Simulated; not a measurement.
Someone proposes this structure and relaxes it. C5H5 (charge -1) (intended: SMILES [CH-]1C=CC=C1), flat, all ring bonds of one length.

```xyz
10

C      1.2154     0.0000     0.0000
C      0.3756     1.1559     0.0000
C     -0.9833     0.7144     0.0000
C     -0.9833    -0.7144     0.0000
C      0.3756    -1.1559     0.0000
H      2.2972     0.0000     0.0000
H      0.7099     2.1848     0.0000
H     -1.8585     1.3503     0.0000
H     -1.8585    -1.3503     0.0000
H      0.7099    -2.1848     0.0000
```
Charge -1, spin multiplicity 1.

Describe the outcome of relaxing it with PBE0-D3(BJ)/def2-TZVPD, restricted.

After 4 energy evaluations the energy has fallen by 4.89 kJ/mol and the intended bonds are there. The end point (D5h): minimum.

Final geometry:
Distances (Å): C1–C2 1.408, C1–C5 1.408, C1–H6 1.086, C2–C3 1.408, C2–H7 1.086, C3–C4 1.408, C3–H8 1.086, C4–C5 1.408, C4–H9 1.086, C5–H10 1.086; angles (°): C2–C1–C5 108.0, C2–C1–H6 126.0, C5–C1–H6 126.0, C1–C2–C3 108.0, C1–C2–H7 126.0, C3–C2–H7 126.0, C2–C3–C4 108.0, C2–C3–H8 126.0, C4–C3–H8 126.0, C3–C4–C5 108.0, C3–C4–H9 126.0, C5–C4–H9 126.0, C1–C5–C4 108.0, C1–C5–H10 126.0, C4–C5–H10 126.0.

Bonds are judged by distance (1.2 times the sum of covalent radii, 1.32 for bridging hydrogen, 1.5 where pieces are held stiffly; atoms across a flat four-ring of two O, N, S or halogen bridges, and doubly bridged s-block atoms, are not joined).
